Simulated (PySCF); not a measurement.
**Unknown compound**

Molecular formula: C2H10BN. Simulated spectra:

¹H NMR (400 MHz, computed): δ 2.67 (br s, 3H), 2.33 (br, 2H), 0.89 (t, J = 8.7 Hz, 3H), 0.58 (q, J = 8.7 Hz, 2H).

¹³C{¹H} NMR (computed): δ 16.8 (CH2), 14.4 (CH3).

No solvent model, fast rotation and ring inversion assumed for equivalent nuclei, non-relativistic, single conformer. J: B3LYP/pcJ-1 (spin–dipole term only in couplings to heteroatoms); geometry from PBE0-D3(BJ)/def2-SVP; NMR shieldings at PBE/pcSseg-2/GIAO; PySCF 2.14.

Shifts are taken against calculated references (same method and geometry level): ¹H and ¹³C against TMS.

Question: Which candidate is it?
A. C[BH2-][NH2+]C
B. CC[BH2-][NH3+]
C. C[BH-](C)[NH3+]

Answer: B. 

1. 2 carbon signals for 2 carbons: no two carbons are equivalent.
2. Carbon types of the structure: 1 × CH2, 1 × CH3, leaving 5 H on heteroatoms.
3. δC 16.8: sp3 CH2 bonded to B.
4. δC 14.4: methyl carbon; saturated and bonded to C and H only.
5. δH 2.67: hydrogen on a donor nitrogen of a Lewis adduct; exchangeable, gas-phase position.
6. δH 0.89: hydrogen on a methyl carbon.
7. δH 0.58: hydrogen on an sp3 CH2 bonded to B.
8. The protons at 0.89 and 0.58 share a coupling of 8.7 Hz (vicinal).
9. The protons at 0.58 and 2.33 share a coupling of 5.1 Hz (vicinal).

The others: C[BH-](C)[NH3+] would give 1 carbon signal, not 2; C[BH2-][NH2+]C has carbons computed at 35.4, 4.0, with a different DEPT pattern.

The OH or NH signal is concentration- and solvent-dependent in practice; the value given is the gas-phase one. Hydrogens on boron are broadened and split by ¹¹B (spin 3/2, 80 %) and 10B (spin 3). A carbon bonded to boron is broadened by the quadrupolar boron nucleus and is often missing from a measured spectrum. Multiplet labels drop couplings under 1 Hz and merge nearly equal ones. Unscaled 3J(H,H) at this level run about 10 % above measured values. Shifts are as computed, not scaled to solution data. Of 1211 compounds with measured shifts, 218 miss one by over three times the rms of a fit or turn the order of signals round; such compounds aren't used in these exercises. Couplings to exchangeable protons are dropped. Across freely rotating sp3–sp3 bonds, 3J(H,H) is taken as (2 J gauche + J anti)/3 from the one conformer, which assumes equal rotamer populations.

Wall times with 14 atoms in the input: B3LYP/pcJ-1 indirect spin-spin coupling, 21 s; PBE/pcSseg-2 NMR shielding (3 runs), 44 to 47 s each. They ran on one thread (processor not recorded). This isn't a like-for-like benchmark.
